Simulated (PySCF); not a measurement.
B(F)(OH)2(NH3) (BFH5NO2), SMILES N.OB(O)F (of its parts, which are bonded in the computed structure), neutral, multiplicity 1.

Coordinates come from a B3LYP-D3(BJ)/def2-SVP optimisation. The structure was generated by enumeration; whether it is a known compound was not checked. The values are those of a single conformer.

Two levels are set side by side: TDDFT-PBE/def2-SVPD (PySCF) and TDDFT-CAM-B3LYP/def2-SVPD (PySCF). Vertical, same geometry. The lowest singlet is HOMO→LUMO 100 % with PBE and HOMO→LUMO 90 % with the other functional; states are paired by order. Differences are taken from unrounded values.

| quantity | TDDFT-CAM-B3LYP | TDDFT-PBE | TDDFT-PBE minus TDDFT-CAM-B3LYP |
|---|---|---|---|
| lowest singlet excitation (eV) | 7.19 | 5.56 | -1.63 |
| lowest triplet excitation (TDA) (eV) | 7.00 | 5.47 | -1.52 |
| first bright state (f over 0.05) (eV) | 7.19 | 7.47 | 0.28 |
| its oscillator strength | 0.06 | 0.06 | 0.00 |

Functionals without exact exchange tend to place singlet excitations lower, as here. Differences between two approximate levels are no errors against the true value.

Rough cost on one machine, each run with all the roots and properties that it gave: TDDFT-CAM-B3LYP against TDDFT-PBE about 6 times.
